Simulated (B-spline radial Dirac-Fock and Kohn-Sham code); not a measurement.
Binding energies of Cf⁶³⁺

System: californium as Cf⁶³⁺, [Ar] 3d10 4s2 4p5; nuclear rms radius 5.8435 fm (A = 251).

Level of theory: multi-electron Dirac-Fock with separately optimised hole states, Breit and Lamb-shift corrections added in first order; a radial atomic solver. No correlation. Energies are counted from the vacuum level. Subshells whose hole state is unreliable or did not converge are left out.

All terms are in eV, carry their sign (relaxation lowers the binding energy) and add up to the binding energy; ⟨r⟩ is the mean radius of the orbital in the initial state.

```
subshell  −ε (Koopmans)  relaxation    Gaunt  retardation  self-energy  vacuum polarisation  binding energy  ⟨r⟩ (bohr)
      1s       139853.3      -67.67  -668.85        65.65      -443.87               122.11        138860.6       0.012
      2s        30070.0      -25.67   -86.18         7.05       -76.18                20.43         29909.5       0.051
   2p1/2        29175.4      -31.37  -141.34        12.43        -9.31                 3.04         29008.9       0.041
      3s        10514.7       -5.62   -19.69         1.83       -18.52                 4.99         10477.7       0.131
   3p1/2        10118.2       -6.63   -31.10         2.40        -2.81                 0.83         10080.9       0.123
   3d3/2         8226.7       -6.89   -14.34         1.47         1.03                -0.21          8207.7       0.121
   3d5/2         7972.7       -6.19   -10.46         1.61         0.40                -0.19          7957.9       0.127
      4s         5042.0       -0.71    -6.81         0.76        -6.21                 1.68          5030.7       0.263
      4p         4563.4       -0.70    -7.76         1.52        -0.80                 0.05          4555.7       0.284
```

For the deepest level, K (1s), the Breit terms make up -0.434 % of the binding energy, QED -0.232 % and orbital relaxation -0.049 %.

Spin-orbit splittings: 3d 249.8 eV.

Going to the tabulated ground configuration of the next ion removes an electron from N2,3 (4p), computed at 4555.7 eV. NIST lists 4407 ± 19 eV as the ionisation energy of this species (theoretical), -148.73 eV from the computed value. Where a p, d or f shell is open in either ion the computed value averages over both j values and all terms, while the table refers to the lowest levels; that difference holds spin-orbit splitting (largest in heavy or highly charged ions), term energies where several electrons share open shells, and correlation, and it can reach 10 % or more.
